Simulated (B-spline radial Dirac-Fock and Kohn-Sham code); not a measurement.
# Cm⁶⁺: non-radiative channels of the L3 vacancy

System: curium as Cm⁶⁺, 1s2 2s2 2p6 3s2 3p6 3d10 4s2 4p6 4d10 4f14 5s2 5p6 5d10 5f4 6s2 6p6, inside a Watson sphere of charge -6 and radius 1.8 Å (a model of the Madelung potential; inside it an electron's potential energy is raised by 48.0 eV).

Input of the calculation (task.json; shells as n, l, electrons):

```json
{"items": [{
  "Z": 96,
  "q": 6,
  "cfg": [[1, 0, 2], [2, 0, 2], [2, 1, 6], [3, 0, 2], [3, 1, 6], [3, 2, 10], [4, 0, 2], [4, 1, 6], [4, 2, 10], [4, 3, 14], [5, 0, 2], [5, 1, 6], [5, 2, 10], [5, 3, 4], [6, 0, 2], [6, 1, 6]],
  "A": 247,
  "rrms": 5.8153,
  "watson": [-6, 1.8],
  "do": ["binding", "quiet", "decay"],
  "holes": ["K", "L1", "L2", "L3", "M1", "M2", "M3", "M4", "M5", "N1", "N2", "N3", "N4", "N5", "N6", "N7"]
}]}
```

Launch: `python xray_run.py task.json out`

Level of theory: a relativistic independent-particle model: LDA orbitals of the hole state, radiative multipoles to third order, Auger rates from the Coulomb interaction with a continuum orbital, Dirac-Fock energies; a B-spline atomic structure program. Kinetic energies are configuration averages from the vacuum level; the two-hole energies are estimated from single-hole states.

```csv
transition,kinetic energy (eV),width (meV),share (%)
L3-M1M3,7643.5,150,3.1
L3-M2M3,8028.4,258,5.3
L3-M1M5,8461.7,48.9,1.0
L3-M2M5,8853.2,89.0,1.8
L3-M3M3,9133.2,280,5.8
L3-M3M4,9745.9,320,6.6
L3-M3M5,9968.2,398,8.2
L3-M4M4,10354.2,44.0,0.9
L3-M4M5,10569.4,854,17.7
L3-M5M5,10788.7,528,10.9
L3-M2N3,11708.0,44.8,0.9
L3-M3N1,12326.3,40.5,0.8
L3-M3N2,12507.6,62.8,1.3
L3-M3N3,12810.2,119,2.5
L3-M3N4,13096.7,74.9,1.6
L3-M3N5,13152.0,91.4,1.9
L3-M4N3,13427.7,50.7,1.1
L3-M5N3,13643.3,71.5,1.5
L3-M4N5,13770.3,140,2.9
L3-M5N4,13930.5,170,3.5
L3-M5N5,13986.8,199,4.1
L3-M5N6,14366.8,51.4,1.1
L3-M5N7,14383.3,43.8,0.9
L3-M5O5,14770.1,41.1,0.9
```

The listed channels hold 86 % of the non-radiative rate. Summed by principal shells, of 4.82 eV in all: LMM 62.3 %, LMN 27.5 %, LMO 5.5 %, LNN 2.8 %, LNO 1.1 %, LMP 0.5 %.
